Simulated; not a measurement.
Exchange energies: the exact (Fock) value of the Kohn-Sham orbitals and density-functional approximations, in hartree. Species: Se+ [Ar] 3d10 4s2 4p3; Ne [Ne]. Calculated with a radial shooting solver on a logarithmic mesh with Libxc functionals: non-relativistic Kohn-Sham, LDA (Slater exchange, Perdew-Wang correlation), spin-polarised, spherical densities, point nucleus. Every spin shell is full or empty, so the densities are truly spherical. Functionals are evaluated on that one density, not self-consistently.

functional,Se+,Ne
exact,-85.1421,-12.0082
LDA,-80.396,-10.967
PBE,-84.868,-11.994
OPTX,-85.927,-12.045
WC,-84.373,-11.838
EV93,-85.261,-12.301
APBE,-85.597,-12.147
TPSS,-85.146,-12.104
SCAN,-85.405,-12.080
TASK,-83.081,-11.713

Timing: of two timed runs behind this, the shorter took 0.15 s of wall time and the longer 0.26 s, on one thread (processor not recorded).
